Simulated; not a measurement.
Values are calculated unless marked as measured or tabulated.
The tungsten ion W3+, configuration [Xe] 4f14 5d3 (the NIST ground configuration).

Code: a radial shooting solver on a logarithmic mesh with Libxc functionals. Model: scalar-relativistic Kohn-Sham, PBE, spin-polarised, spherical densities, point nucleus; open shells are filled with parallel spins first (spin-orbit coupling, left out, can overturn this in heavy ions).

Energy parts (hartree):
| part | energy |
|---|---|
| total | -16140.7450 |
| kinetic | 17788.4924 |
| electron-nucleus | -39836.8463 |
| Hartree | 6229.5771 |
| exchange-correlation | -321.9681 |

Orbitals (lengths in bohr, moments of r in powers of bohr; r(max) is where P^2 peaks):
orbital  occ.  eigenvalue (hartree)   r(max)      <r>      <r^2>
1s down     1             -2555.086  0.01145  0.01834  0.0004628
1s up       1             -2555.086  0.01145  0.01834  0.0004628
2s up       1             -441.8818  0.06566  0.07756   0.007118
2s down     1             -441.8761  0.06566  0.07756   0.007118
2p up       3             -386.5376  0.05388  0.06944   0.005892
2p down     3             -386.5331  0.05388  0.06944   0.005892
3s up       1             -102.5866   0.1852   0.2010    0.04621
3s down     1             -102.5852   0.1852   0.2010    0.04621
3p up       3             -86.20027   0.1834   0.2013    0.04698
3p down     3             -86.19864   0.1834   0.2013    0.04698
3d up       5             -67.36812   0.1494   0.1824    0.03897
3d down     5             -67.36453   0.1494   0.1824    0.03897
4s up       1             -22.01001   0.4206   0.4495     0.2281
4s down     1             -22.00527   0.4206   0.4495     0.2281
4p up       3             -16.63596   0.4412   0.4780     0.2599
4p down     3             -16.63162   0.4412   0.4780     0.2599
4d up       5              -9.82839   0.4522   0.5114     0.3031
4d down     5              -9.82317   0.4522   0.5112     0.3028
5s up       1              -3.98843   0.9636    1.067      1.278
5s down     1              -3.93410   0.9597    1.060      1.261
5p up       3              -2.66890    1.092    1.240      1.738
5p down     3              -2.59627    1.085    1.231      1.713
4f up       7              -2.28862   0.4288   0.6085     0.4651
4f down     7              -2.27644   0.4286   0.6043     0.4568
5d up       3              -1.18029    1.440    1.749      3.531
5d down     0              -1.08958    1.426    1.754      3.565
6s up       0              -1.06692    2.352    2.584      7.448
6s down     0              -0.99123    2.371    2.602      7.545
6p up       0              -0.78351    2.858    3.122      10.88

The highest occupied level is 5d up at -32.117 eV. Summed over all electrons, <r^2> = 35.80 bohr^2, which gives a Langevin (diamagnetic) susceptibility term of -28.4 x 10^-6 cm^3/mol. Spin moment in Bohr magnetons: 3. The density falls to 0.001 e/bohr^3 at r = 3.41 bohr.

The calculation behind this took 0.43 s on one thread (processor not recorded).
